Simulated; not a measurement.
The californium ion Cf10+, configuration [Hg] 5f3 6p5 (not the ground configuration).

All-electron calculation, scalar-relativistic Kohn-Sham, LDA (Slater exchange, Perdew-Wang correlation), spin-polarised, spherical densities, finite nucleus; open shells are filled with parallel spins first (spin-orbit coupling, left out, can overturn this in heavy ions); Fermi nuclear charge, rms radius 5.84 fm (estimated from 0.836 A^(1/3) + 0.57 fm). Program: a radial shooting solver on a logarithmic mesh with Libxc functionals.

Energy parts (eV):
part                       energy
total                  -894457.64
kinetic                1081032.43
electron-nucleus      -2276059.67
Hartree                 314363.21
exchange-correlation    -13793.61

Orbitals (lengths in bohr, moments of r in powers of bohr; <r^-3> diverges for s and p1/2; r(90%) holds 90 % of the orbital's charge):
orbital  occ.  eigenvalue (eV)  <r^-3>   <1/r>  r(90%)
1s up       1        -135565.0       -   137.9  0.0231
1s down     1        -135564.9       -   137.9  0.0231
2s up       1        -26128.93       -   32.55  0.0815
2s down     1        -26128.84       -   32.55  0.0815
2p up       3        -21242.13   62390   26.20  0.0809
2p down     3        -21242.03   62390   26.20  0.0809
3s up       1        -6863.754       -   11.93   0.198
3s down     1        -6863.147       -   11.93   0.198
3p up       3        -5526.821   15520   10.16   0.210
3p down     3        -5526.185   15520   10.16   0.210
3d up       5        -4474.025    1622   9.353   0.198
3d down     5        -4473.499    1622   9.354   0.198
4s up       1        -1941.870       -   5.231   0.413
4s down     1        -1941.391       -   5.230   0.413
4p up       3        -1505.768    4227   4.521   0.453
4p down     3        -1505.308    4227   4.521   0.453
4d up       5        -1105.239   408.0   4.082   0.479
4d down     5        -1104.733   408.0   4.083   0.479
4f up       7        -695.2999   93.73   3.747   0.484
4f down     7        -694.6317   93.75   3.748   0.484
5s up       1        -577.9077       -   2.426   0.824
5s down     1        -575.9801       -   2.430   0.823
5p up       3        -436.8305    1105   2.083   0.933
5p down     3        -434.5229    1110   2.087   0.932
5d up       5        -298.0112   92.46   1.776    1.08
5d down     5        -295.4046   92.92   1.780    1.08
6s up       1        -208.0423       -   1.153    1.63
6s down     1        -205.3734       -   1.149    1.63
5f up       3        -165.6085   14.58   1.384    1.39
6p up       3        -164.9156   276.9  0.9810    1.88
5f down     0        -162.8212   14.61   1.384    1.39
6p down     2        -162.6254   272.4  0.9747    1.89

The highest occupied level is 6p down at -162.63 eV. The configuration is held as typed, so some empty levels lie below it. Spin moment in Bohr magnetons: 4. The spin density at the nucleus is -32.54 e/bohr^3 (1s -3.47, 2s -2.50, 3s -13.77, 4s 10.09, 5s -51.20, 6s 28.32).

Time and hardware: the run behind this took 0.46 s of wall time on one thread (processor not recorded).
